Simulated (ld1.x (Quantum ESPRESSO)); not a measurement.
**Ga: excitation energies, all-electron against ultrasoft**

ld1.x (Quantum ESPRESSO) 7.5 input, shortened:

```
&input
   title='Ga', zed=31., rel=1, dft='PZ', iswitch=3,
   config='[Ar] 3d10 4s1 4p2'
 /
 &inputp
   pseudotype=3, tm=.true., lloc=-1, rcloc=0.60,
   nlcc=.false.
 /
6
3S  1  0   2.00   0.00  0.95  1.00  0.0
4S  2  0   1.00   0.00  0.95  1.00  0.0
3P  2  1   6.00   0.00  0.95  1.05  0.0
4P  3  1   2.00   0.00  0.95  1.05  0.0
3D  3  2  10.00   0.00  0.60  0.70  0.0
3D  3  2   0.00   0.20  0.60  0.70  0.0
 &test
   configts(1)='3s2 3p6 3d10 4s1 4p2'
 /
```

Energies are relative to the spin-unpolarised reference configuration 3s2 3p6 3d10 4s1 4p2; without spin polarisation the order of configurations can differ from experiment. Spin-polarised rows fill each open shell by Hund’s rule, majority spin first. The frozen-core shift is the all-electron ΔE with the core orbitals held at their reference shape minus the fully relaxed ΔE.

Its overlap operator is not positive definite in a basis up to 400 Ry (lowest eigenvalue s -0.14, p -0.33), so the file is unfit for use: the generalised eigenproblem breaks down once the basis is large enough, and its test numbers describe a broken file.

```csv
valence configuration,charge,ΔE all-electron (eV),error AE − PS (meV),frozen-core shift (meV)
3s2 3p6 3d10 4s2 4p1,0,-6.612,-915,-0.6
3s2 3p6 3d10 4s2 4p0,+1,-0.724,-542,-0.1
3s2 3p6 3d10 4s1 4p0,+2,20.779,+1550,+1.9
3s2 3p6 3d9 4s2 4p2,0,13.790,-4003,-7.1
3s2 3p6 3d10 4s0 4p3,0,6.932,+968,+0.5
3s2 3p6 3d10 4s2 4p1.3,-0.3,-7.190,-930,-0.6
3s2 3p6 3d9 4s2 4p1,+1,21.354,-3595,-6.5
3s2 3p6 3d10 4s1 4p2 (spin-polarised),0,-1.429,+3.2,0.0
3s2 3p6 3d10 4s2 4p1 (spin-polarised),0,-6.746,-907,-0.6
```

These tests converged, but a pseudo level misses the all-electron one widely, so the file describes the atom poorly there or has found another state: 3s2 3p6 3d10 4s2 4p1: 3d by 2.5 eV; 3s2 3p6 3d10 4s1 4p0: 4s by 2.6 eV; 3s2 3p6 3d9 4s2 4p2: 3d by 3.5 eV; 3s2 3p6 3d10 4s0 4p3: 3d by 2.2 eV; 3s2 3p6 3d10 4s2 4p1.3: 3d by 2.6 eV; 3s2 3p6 3d9 4s2 4p1: 3d by 2.9 eV. A variational frozen-core shift is positive and of second order in the change. This column holds negative values, so the frozen-core run of ld1.x carries numerical noise or an error of first order here, and the column gives no more than the rough size of the effect.

A Bessel basis up to 400 Ry misses an occupied level by 0.12 Ry, so cutoffs and ghosts were not judged.  The potential misses its own reference levels by up to 2.4 eV, so it is not fit for use.

Timing: the calculation behind this took 6 s of wall time on one thread (processor not recorded).
